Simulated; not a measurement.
Values are calculated unless marked as measured or tabulated.
All-electron atom: No in [Rn] 5f12 6d1 7s2 7p1 (not the ground configuration).

Code: a radial shooting solver on a logarithmic mesh with Libxc functionals. Model: scalar-relativistic Kohn-Sham, PBE, spin-polarised, spherical densities, point nucleus; open shells are filled with parallel spins first (spin-orbit coupling, left out, can overturn this in heavy ions).

Energy parts (Ry):
total: -73183.5218
kinetic: 91093.6124
electron-nucleus: -189852.5730
Hartree: 26718.2807
exchange-correlation: -1142.8419

Orbitals (lengths in bohr, moments of r in powers of bohr; <r^-3> diverges for s and p1/2):
orbital  occ.  eigenvalue (Ry)  <r^-3>   <1/r>
1s up       1        -11060.80       -   151.4
1s down     1        -11060.80       -   151.4
2s up       1        -2155.717       -   35.68
2s down     1        -2155.715       -   35.68
2p up       3        -1710.194   74850   27.63
2p down     3        -1710.192   74850   27.63
3s up       1        -562.1040       -   12.96
3s down     1        -562.0795       -   12.96
3p up       3        -441.4531   18930   10.75
3p down     3        -441.4266   18930   10.75
3d up       5        -354.4641    1885   9.831
3d down     5        -354.4425    1885   9.832
4s up       1        -152.0608       -   5.675
4s down     1        -152.0443       -   5.674
4p up       3        -112.9033    5253   4.814
4p down     3        -112.8899    5253   4.814
4d up       5        -79.74890   486.2   4.337
4d down     5        -79.73359   486.2   4.337
4f up       7        -46.66206   112.7   3.996
4f down     7        -46.63800   112.7   3.996
5s up       1        -36.00503       -   2.636
5s down     1        -35.93281       -   2.639
5p up       3        -23.39013    1381   2.219
5p down     3        -23.30013    1384   2.221
5d up       5        -11.90758   108.4   1.871
5d down     5        -11.80667   108.6   1.873
6s up       1         -5.59782       -   1.132
6s down     1         -5.50407       -   1.130
6p up       3         -2.60015   219.7  0.8684
6p down     3         -2.51839   218.2  0.8662
5f up       7         -1.42021   14.40   1.343
5f down     5         -1.31788   14.37   1.341
7s up       1         -0.54696       -  0.3890
7s down     1         -0.47744       -  0.3874
6d up       1         -0.33892   6.639  0.5022
6d down     0         -0.26866   6.546  0.4992
7p up       1         -0.16956   14.79  0.2550
7p down     0         -0.10990   13.57  0.2469

The highest occupied level is 7p up at -2.307 eV. The configuration is held as typed, so some empty levels lie below it. Spin moment in Bohr magnetons: 4.

Timing: the run behind this took 0.4 s of wall time on one thread (processor not recorded).
